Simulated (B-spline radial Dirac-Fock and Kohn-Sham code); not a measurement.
Ac³⁺ 6p3/2: cross section and angular parameters

System: Ac³⁺, configuration 1s2 2s2 2p6 3s2 3p6 3d10 4s2 4p6 4d10 4f14 5s2 5p6 5d10 6s2 6p6; threshold 43.90 eV (orbital energy of the model). Method: Dirac-Hartree-Slater photoionisation with a Latter tail; cross sections with all multipoles, angular parameters from the dipole term and its interference with E2. Computed with a B-spline atomic structure program.

The run's input, task.json:

```json
{"items": [{
  "Z": 89,
  "q": 3,
  "cfg": [[1, 0, 2], [2, 0, 2], [2, 1, 6], [3, 0, 2], [3, 1, 6], [3, 2, 10], [4, 0, 2], [4, 1, 6], [4, 2, 10], [4, 3, 14], [5, 0, 2], [5, 1, 6], [5, 2, 10], [6, 0, 2], [6, 1, 6]],
  "A": 227,
  "rrms": 5.6697,
  "do": "xps",
  "hv": [76.2, 80, 81.8, 91.5, 92.3, 263.0, 292.0, 300, 346.0, 364.0, 373.0, 400, 436.0, 471.0, 475.0, 600, 807.0, 915.0, 1000, 1020.0, 1253.6, 1510.0, 2000, 2110.0, 3120.0, 4790.0, 7610.0, 8047.8, 9090.0, 13500.0]
}]}
```

Launch: `python xray2_run.py task.json out`

For linearly polarised light dσ/dΩ = σ/(4π) [1 + β P₂(cos θ) + (δ + γ cos²θ) sin θ cos φ], with θ from the polarisation vector and φ the angle between the beam and the projection of the electron momentum on the plane normal to the polarisation.

```csv
hν (eV),σ (kb),β,γ,δ
76.2,417,0.712,0.310,-0.028
80,370,0.586,0.304,-0.028
81.8,350,0.526,0.302,-0.028
91.5,268,0.243,0.267,-0.026
92.3,263,0.222,0.262,-0.025
263,51.3,0.061,-0.046,0.040
292,45.4,0.174,-0.021,0.042
300,43.9,0.203,-0.013,0.042
346,36.7,0.354,0.036,0.042
364,34.4,0.406,0.056,0.041
373,33.3,0.431,0.065,0.041
400,30.4,0.500,0.093,0.040
436,27.1,0.584,0.127,0.038
471,24.5,0.658,0.157,0.035
475,24.3,0.666,0.160,0.035
600,17.8,0.869,0.242,0.027
807,11.8,1.093,0.309,0.015
915,9.89,1.174,0.320,0.011
1000,8.68,1.229,0.321,0.007
1020,8.43,1.240,0.321,0.007
1253.6,6.16,1.351,0.299,0.001
1510,4.58,1.438,0.255,-0.003
2000,2.88,1.546,0.158,-0.005
2110,2.64,1.564,0.138,-0.005
3120,1.33,1.671,0.000,-0.002
4790,0.593,1.744,-0.046,0.007
7610,0.229,1.777,0.148,0.018
8047.8,0.203,1.778,0.192,0.019
9090,?,?,?,?
13500,0.0621,1.757,0.817,0.032
```

Question: Give the values at 9090 eV.

Answer: σ = 0.155 kb, β = 1.778, γ = 0.306, δ = 0.022.
